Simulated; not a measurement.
Fm I, 100 electrons, occupied as [Rn] 5f12 7s2. Method: scalar-relativistic Kohn-Sham, RPBE, spin-polarised, spherical densities, finite nucleus; open shells are filled with parallel spins first (spin-orbit coupling, left out, can overturn this in heavy ions); Fermi nuclear charge, rms radius 5.89 fm (estimated from 0.836 A^(1/3) + 0.57 fm); computed with a radial shooting solver on a logarithmic mesh with Libxc functionals.

Unscreened Slater integrals over Kohn-Sham orbitals (cm^-1). They are taken over the spin-up orbitals. Empty in this configuration: 7p.

| integral | value |
|---|---|
| F0(7s,7s) | 51225 |
| F0(7s,5f) | 65928 |
| G3(7s,5f) | 3077.3 |
| F0(7s,6p) | 64165 |
| G1(7s,6p) | 5927.9 |
| F0(7s,7p) | 36549 |
| G1(7s,7p) | 16934 |
| F0(5f,5f) | 181090 |
| F2(5f,5f) | 88489 |
| F4(5f,5f) | 57442 |
| F6(5f,5f) | 42076 |
| F0(5f,6p) | 140400 |
| F2(5f,6p) | 60226 |
| G2(5f,6p) | 38999 |
| G4(5f,6p) | 28597 |
| F0(5f,7p) | 40225 |
| F2(5f,7p) | 3874.1 |
| G2(5f,7p) | 878.62 |
| G4(5f,7p) | 760.24 |
| F0(6p,6p) | 123370 |
| F2(6p,6p) | 67038 |
| F0(6p,7p) | 39724 |
| F2(6p,7p) | 5962.5 |
| G0(6p,7p) | 874.89 |
| G2(6p,7p) | 1157.9 |
| F0(7p,7p) | 30446 |
| F2(7p,7p) | 15925 |

Derived for the open shells (J is the average intra-shell exchange parameter used in DFT+U). 5f: F4/F2 = 0.649, F6/F2 = 0.475, J = (286 F2 + 195 F4 + 250 F6)/6435 = 7308 cm^-1.

Time and hardware: the calculation behind this took 0.41 s on one thread (processor not recorded).
